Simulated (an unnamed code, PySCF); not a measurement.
Gas-phase reaction (SMILES): C[C@H](F)C(=O)O + 6 [H][H] (H2) → 3 C (CH4) + F (HF) + 2 O (H2O); energy of full hydrogenation.

Geometries: B3LYP-D3(BJ)/def2-TZVP minima from the unnamed code, one conformer each, not searched for the lowest. Cores are frozen in the correlated levels unless marked. Spin-orbit coupling is left out. Non-relativistic. Basis-set limits of correlation are two-point, X^-3; Hartree-Fock from the larger set. The bracket is a focal-point correction in the basis named. Thermal terms are rigid-rotor harmonic-oscillator values from B3LYP-D3(BJ) frequencies (PySCF) at 298.15 K and 1 atm. 1 Eh = 627.5095 kcal/mol.

```
species          E, RI-MP2/CBS(cc-pVTZ,cc-pVQZ)+[CCSD(T)-MP2]/cc-pVTZ (unnamed code) (Eh)  E, wB97M-V/def2-TZVPD (unnamed code) (Eh)  H - E (Eh)
---------------  ------------------------------------------------------------------  -----------------------------------  ----------
C[C@H](F)C(=O)O                                                          -367.30642                           -367.67336     0.08997
[H][H] (H2)                                                                -1.17529                             -1.16077     0.01336
C (CH4)                                                                   -40.46125                            -40.49098     0.04840
F (HF)                                                                   -100.39237                           -100.46200     0.01259
O (H2O)                                                                   -76.37659                            -76.43347     0.02495
```

### Question
Work out ΔE and ΔH at 298.15 K at the first level, then ΔH at the second.

### Answer

1. ΔE = [3×(-40.46125) + (-100.39237) + 2×(-76.37659)] - [(-367.30642) + 6×(-1.17529)] = -0.17114 Eh = -107.4 kcal/mol at RI-MP2/CBS(cc-pVTZ,cc-pVQZ)+[CCSD(T)-MP2]/cc-pVTZ.
2. The terms H - E add up to 0.03756 Eh, so ΔH = (-0.17114 + (0.03756))×627.5095 = -83.8 kcal/mol.
3. At wB97M-V/def2-TZVPD the same steps give ΔE = -102.8 and ΔH = -79.3 kcal/mol, a shift of +4.5 from the first level.
4. These values are not checked against measurement here, since the tables used lack a sound gas-phase enthalpy of formation for at least one species.
